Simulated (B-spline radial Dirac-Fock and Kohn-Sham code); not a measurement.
**Th²⁺: L2-M23M23 lines in intermediate coupling**

System: Th²⁺ in the configuration [Rn] 5f1 6d1, inside a Watson sphere of charge -2 and radius 3 Å (a model of the Madelung potential; inside it an electron's potential energy is raised by 9.6 eV).

Input file task.json (cfg lists n, l and occupation; rrms is the nuclear radius in fm):

```json
{"items": [{
  "Z": 90,
  "q": 2,
  "cfg": [[1, 0, 2], [2, 0, 2], [2, 1, 6], [3, 0, 2], [3, 1, 6], [3, 2, 10], [4, 0, 2], [4, 1, 6], [4, 2, 10], [4, 3, 14], [5, 0, 2], [5, 1, 6], [5, 2, 10], [5, 3, 1], [6, 0, 2], [6, 1, 6], [6, 2, 1]],
  "A": 232,
  "rrms": 5.7848,
  "watson": [-2, 3.0],
  "do": ["binding", "quiet", "double"]
}]}
```

Run with: `python xray_run.py task.json out`

Level of theory: relaxed Dirac-Fock hole states (ΔSCF) with Breit and QED corrections and a finite nucleus; a radial B-spline solver. The two-hole levels come from diagonalising the Coulomb interaction among the jj configurations; intensities are independent-particle Coulomb rates. Kinetic energies are from the vacuum level. No correlation. Open outer shells are spectators and are not coupled to the holes.

```tsv
kinetic energy (eV)	J	leading jj holes (weight)	leading LS term (weight)	intensity (%)
9908.3	0	M2M2 (1.00)	³P0 (0.65)	27.8
10703.9	2	M2M3 (1.00)	¹D2 (0.68)	48.6
10716.0	1	M2M3 (1.00)	³P1 (1.00)	22.5
11475.5	0	M3M3 (1.00)	¹S0 (0.65)	0.7
11499.5	2	M3M3 (1.00)	³P2 (0.68)	0.4
```

The strongest line, by its leading LS label ¹D2, lies at 10703.9 eV. The mean weight of the leading component is 1.00 in jj and 0.73 in LS coupling, so jj labels describe these levels better.

Values without a named source are computed, but for edge energies of neutral atoms, which are taken from tables.
